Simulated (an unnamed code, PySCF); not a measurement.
Al(H)3(OMe2) (C₂H₉AlO), SMILES COC.[AlH3] (of its parts, which are bonded in the computed structure), neutral, multiplicity 1. Atoms are numbered in the order given.

```xyz
13

Al    -1.3187     0.6683     0.4244
H     -1.2743     0.5113     2.0194
H     -1.1852     2.1273    -0.2268
H     -2.1880    -0.4135    -0.3883
C      1.0397     0.1934    -1.2936
O      0.5211    -0.0065     0.0122
C      0.9618    -1.1996     0.6416
H      0.7063    -0.6113    -1.9694
H      0.6575     1.1586    -1.6476
H      2.1396     0.2193    -1.2534
H      2.0606    -1.1952     0.7118
H      0.6241    -2.0831     0.0753
H      0.5249    -1.2134     1.6476
```

The structure is a stationary point at PBE0-D3(BJ)/def2-SVP.

Two levels are set side by side: PBE-D3(BJ)/def2-SVP (unnamed code) and PBE0-D3(BJ)/def2-SVP (unnamed code). Each level has its own optimised geometry; the coordinates shown are those of the second. Frequencies come from the Hessian of PySCF at each geometry. Differences are taken from unrounded values.

```json
[
 {"quantity": "mean bond length (Å)", "PBE0-D3(BJ)": "1.355"},
 {"quantity": "bond Al1–O6 (Å)", "PBE0-D3(BJ)": "2.003"},
 {"quantity": "bond C5–O6 (Å)", "PBE0-D3(BJ)": "1.419"},
 {"quantity": "bond O6–C7 (Å)", "PBE0-D3(BJ)": "1.419"},
 {"quantity": "bond Al1–H2 (Å)", "PBE0-D3(BJ)": "1.603"},
 {"quantity": "bond Al1–H3 (Å)", "PBE0-D3(BJ)": "1.603"},
 {"quantity": "bond Al1–H4 (Å)", "PBE0-D3(BJ)": "1.608"},
 {"quantity": "bond C5–H8 (Å)", "PBE0-D3(BJ)": "1.102"},
 {"quantity": "bond C5–H9 (Å)", "PBE0-D3(BJ)": "1.097"},
 {"quantity": "bond C5–H10 (Å)", "PBE0-D3(BJ)": "1.101"},
 {"quantity": "bond C7–H11 (Å)", "PBE0-D3(BJ)": "1.101"},
 {"quantity": "bond C7–H12 (Å)", "PBE0-D3(BJ)": "1.102"},
 {"quantity": "bond C7–H13 (Å)", "PBE0-D3(BJ)": "1.097"},
 {"quantity": "highest harmonic wavenumber (cm⁻¹)", "PBE0-D3(BJ)": "3201"},
 {"quantity": "mean harmonic wavenumber (cm⁻¹)", "PBE0-D3(BJ)": "1367"},
 {"quantity": "zero-point energy (kcal/mol)", "PBE0-D3(BJ)": "64.47"}
]
```

Q: What does PBE-D3(BJ) give, and how far is it from PBE0-D3(BJ)? (Estimate from the structure and the level; the computed values follow.)

A: 
```json
[
 {"quantity": "mean bond length (Å)", "PBE-D3(BJ)": "1.366", "PBE-D3(BJ) minus PBE0-D3(BJ)": "0.011"},
 {"quantity": "bond Al1–O6 (Å)", "PBE-D3(BJ)": "2.025", "PBE-D3(BJ) minus PBE0-D3(BJ)": "0.022"},
 {"quantity": "bond C5–O6 (Å)", "PBE-D3(BJ)": "1.434", "PBE-D3(BJ) minus PBE0-D3(BJ)": "0.015"},
 {"quantity": "bond O6–C7 (Å)", "PBE-D3(BJ)": "1.434", "PBE-D3(BJ) minus PBE0-D3(BJ)": "0.015"},
 {"quantity": "bond Al1–H2 (Å)", "PBE-D3(BJ)": "1.613", "PBE-D3(BJ) minus PBE0-D3(BJ)": "0.010"},
 {"quantity": "bond Al1–H3 (Å)", "PBE-D3(BJ)": "1.613", "PBE-D3(BJ) minus PBE0-D3(BJ)": "0.010"},
 {"quantity": "bond Al1–H4 (Å)", "PBE-D3(BJ)": "1.618", "PBE-D3(BJ) minus PBE0-D3(BJ)": "0.010"},
 {"quantity": "bond C5–H8 (Å)", "PBE-D3(BJ)": "1.111", "PBE-D3(BJ) minus PBE0-D3(BJ)": "0.009"},
 {"quantity": "bond C5–H9 (Å)", "PBE-D3(BJ)": "1.105", "PBE-D3(BJ) minus PBE0-D3(BJ)": "0.008"},
 {"quantity": "bond C5–H10 (Å)", "PBE-D3(BJ)": "1.110", "PBE-D3(BJ) minus PBE0-D3(BJ)": "0.009"},
 {"quantity": "bond C7–H11 (Å)", "PBE-D3(BJ)": "1.110", "PBE-D3(BJ) minus PBE0-D3(BJ)": "0.009"},
 {"quantity": "bond C7–H12 (Å)", "PBE-D3(BJ)": "1.111", "PBE-D3(BJ) minus PBE0-D3(BJ)": "0.009"},
 {"quantity": "bond C7–H13 (Å)", "PBE-D3(BJ)": "1.105", "PBE-D3(BJ) minus PBE0-D3(BJ)": "0.008"},
 {"quantity": "highest harmonic wavenumber (cm⁻¹)", "PBE-D3(BJ)": "3107", "PBE-D3(BJ) minus PBE0-D3(BJ)": "-95"},
 {"quantity": "mean harmonic wavenumber (cm⁻¹)", "PBE-D3(BJ)": "1321", "PBE-D3(BJ) minus PBE0-D3(BJ)": "-45"},
 {"quantity": "zero-point energy (kcal/mol)", "PBE-D3(BJ)": "62.32", "PBE-D3(BJ) minus PBE0-D3(BJ)": "-2.14"}
]
```

Exact exchange shortens and stiffens bonds; PBE has none. Differences between two approximate levels are no errors against the true value.
